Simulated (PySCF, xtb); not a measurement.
C₄H₁₂Zr, SMILES [CH3][Zr]([CH3])([CH3])[CH3], multiplicity 1.

GFN2-xTB in xtb at its own geometry gives an orbital gap of 2.14 eV and a dipole moment of 0.01 D.

Geometry: PBE0-D3(BJ)/def2-SVP. The multiplicity is an assumed one; other spin states were not compared. The def2 effective core potentials stand for the cores of Zr; spin–orbit coupling is left out.

Task: What does PBE/def2-TZVP in PySCF give? (An estimate is asked for; the answer gives what the named calculation found.)

Result: gap 4.37 eV (levels -6.10 and -1.73 eV), dipole 0.00 D.
